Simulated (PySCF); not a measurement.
Isomers of C5H11NO2Si, one GFN2-xTB conformer each. Single-point energies are computed at PBE0/pcSseg-1 (PySCF, gas phase, no added dispersion term), electronic only.

Question: Rank them by PBE0/pcSseg-1 energy, lowest first (kcal/mol).
A. `[CH3:1][O:2][C@@H:3]1[C@@H:4]([SiH3:5])[C@H:6]1[C:7]([NH2:8])=[O:9]` with C1–O2–C3–C4 160°, C4–C6–C7–N8 -166°, C6–C7–N8–H 4° and 178°
B. `[CH3:1][CH2:2][C@@H:3]1[CH2:4][Si@H:5]([C:6]([NH2:7])=[O:8])[O:9]1` with C1–C2–C3–C4 -73°, C4–Si5–C6–N7 -75°, Si5–C6–N7–H -175° and -8°
C. `[CH2:1]=[N:2][SiH2:3][C:4](=[O:5])[O:6][CH:7]([CH3:8])[CH3:9]` with C1–N2–Si3–C4 103°, N2–Si3–C4–O5 -64°, Si3–C4–O6–C7 180°, C4–O6–C7–C8 -147°
D. `[CH3:1][O:2][Si:3]([CH3:4])([CH2:5][C:6]#[N:7])[O:8][CH3:9]` with C1–O2–Si3–C4 65°, O2–Si3–C5–C6 173°, O2–Si3–O8–C9 -178°

Answer: D (0.0), B (18.3), C (46.8), A (58.3).

As drawn, the lowest has a C≡N group and an Si–O bond, which the highest lacks; the highest has a three-membered ring, a C=O bond and an N–H bond, which the lowest lacks. GFN2-xTB itself gives, in the same order: 0.0, 13.4, 30.4, 34.5. Both levels put the same isomer lowest; measured from each level's own lowest isomer, the values differ by up to 23.8 kcal/mol (CO[C@@H]1[C@@H]([SiH3])[C@H]1C(N)=O: 34.5 against 58.3).

Which frontier levels, dipoles and rotational constants go with these structures?

| SMILES | HOMO (eV, PBE0/pcSseg-1) | LUMO (eV) | dipole (D) | A, B, C (MHz) |
| --- | --- | --- | --- | --- |
| CO[Si](C)(CC#N)OC | -7.99 | 0.83 | 3.76 | 1954, 961.3, 835.8 |
| CC[C@@H]1C[Si@H](C(N)=O)O1 | -6.95 | -0.72 | 3.42 | 2973, 738.6, 683.9 |
| C=N[SiH2]C(=O)OC(C)C | -7.06 | -1.09 | 0.59 | 2974, 650.6, 612.6 |
| CO[C@@H]1[C@@H]([SiH3])[C@H]1C(N)=O | -7.28 | 0.33 | 5.37 | 1673, 1115, 741.8 |

Timing: 4 timed runs behind this (PBE0/pcSseg-1 NMR shielding; inputs of 20 atoms) took 75 s to 2.7 min of wall time each, on one thread of Arm Neoverse N1 or Intel Xeon at 2.5 GHz. The hosts were shared with other jobs, which can slow a run.
